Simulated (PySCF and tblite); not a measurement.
Values are calculated unless marked as measured or tabulated.
5 regioisomers of C₈H₆S₂:

```csv
isomer,SMILES
A,[SH:1][c:2]1[cH:3][cH:4][c:5]2[cH:6][cH:7][s:8][c:9]2[cH:10]1
B,[SH:1][c:2]1[cH:3][cH:4][c:5]2[s:6][cH:7][cH:8][c:9]2[cH:10]1
C,[SH:1][c:2]1[cH:3][s:4][c:5]2[cH:6][cH:7][cH:8][cH:9][c:10]12
D,[SH:1][c:2]1[cH:3][cH:4][cH:5][c:6]2[cH:7][cH:8][s:9][c:10]12
E,[SH:1][c:2]1[cH:3][c:4]2[cH:5][cH:6][cH:7][cH:8][c:9]2[s:10]1
```

Each isomer is a Boltzmann average at 298.15 K over at most 4 conformers: GFN2-xTB geometries, energies B3LYP/def2-SVP (D3(BJ) added where defined), GFN2-xTB thermal terms. Programs: PySCF with density fitting and tblite.

Equilibrium rotational constants and dipole components of each isomer's leading conformer, in random order:

```
set  A (MHz)  B (MHz)  C (MHz)  abs μa  abs μb  abs μc (D)
  P     1451     1065      614    1.40    0.19        0.00
  Q     2985      587      491    0.70    1.14        0.01
  R     1509      945      581    0.24    0.42        0.00
  S     2546      629      505    0.37    1.52        0.02
  T     2866      638      522    0.08    0.41        0.00
```

Task: Match sets and isomers.

Result: P is D (Cs), Q is B (Cs), R is C (Cs), S is A (Cs), T is E (Cs).

The whole study took 9.3 min on 1 thread of Arm Neoverse V1, shared host (rough), peak memory 0.92 GiB, launched as `OMP_NUM_THREADS=1 python ens_run.py task.json out`.
